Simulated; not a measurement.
Results of a calculation; reference values are marked as such.
Species: Np11+. Configuration: [Hg] 6p2. Level of theory: scalar-relativistic Kohn-Sham, PBE, spin-polarised, spherical densities, finite nucleus; open shells are filled with parallel spins first (spin-orbit coupling, left out, can overturn this in heavy ions); Fermi nuclear charge, rms radius 5.7436 fm (a radial shooting solver on a logarithmic mesh with Libxc functionals).

Normalised radial functions P(r) = r R(r), r in bohr:

| r | 5p down | 6p up |
|---|---|---|
| 0.001952 | 0.0164 | 0.0085 |
| 0.002603 | 0.0258 | 0.0133 |
| 0.003472 | 0.0403 | 0.0208 |
| 0.00463 | 0.0624 | 0.0322 |
| 0.006176 | 0.0951 | 0.0491 |
| 0.008171 | 0.1404 | 0.0724 |
| 0.0109 | 0.2029 | 0.1046 |
| 0.01454 | 0.2797 | 0.1442 |
| 0.01939 | 0.3593 | 0.1851 |
| 0.02586 | 0.4137 | 0.2129 |
| 0.03449 | 0.3948 | 0.2027 |
| 0.046 | 0.2464 | 0.1254 |
| 0.06086 | -0.0412 | -0.0235 |
| 0.08118 | -0.3973 | -0.2064 |
| 0.1083 | -0.5783 | -0.2957 |
| 0.1444 | -0.3211 | -0.1551 |
| 0.1926 | 0.3306 | 0.1845 |
| 0.2569 | 0.8162 | 0.4132 |
| 0.3399 | 0.5127 | 0.2034 |
| 0.4533 | -0.5021 | -0.3433 |
| 0.6046 | -1.3302 | -0.6014 |
| 0.8064 | -1.2934 | -0.1275 |
| 1.076 | -0.6943 | 0.6855 |
| 1.435 | -0.2076 | 1.0317 |
| 1.898 | -0.0334 | 0.7100 |
| 2.532 | -0.0022 | 0.2437 |
| 3.377 | 0.0000 | 0.0370 |
| 4.504 | 0.0000 | 0.0020 |

5p down: eigenvalue -383.59 eV, 3 radial nodes at r = 0.0588, 0.168, 0.398 bohr, <r> = 0.726 bohr, 90 % of the charge inside 1.03 bohr. 6p up: eigenvalue -163.09 eV, 4 radial nodes at r = 0.0586, 0.166, 0.381, 0.844 bohr, <r> = 1.46 bohr, 90 % of the charge inside 2.03 bohr.

Run time: the run behind this took 0.37 s on one thread (processor not recorded).
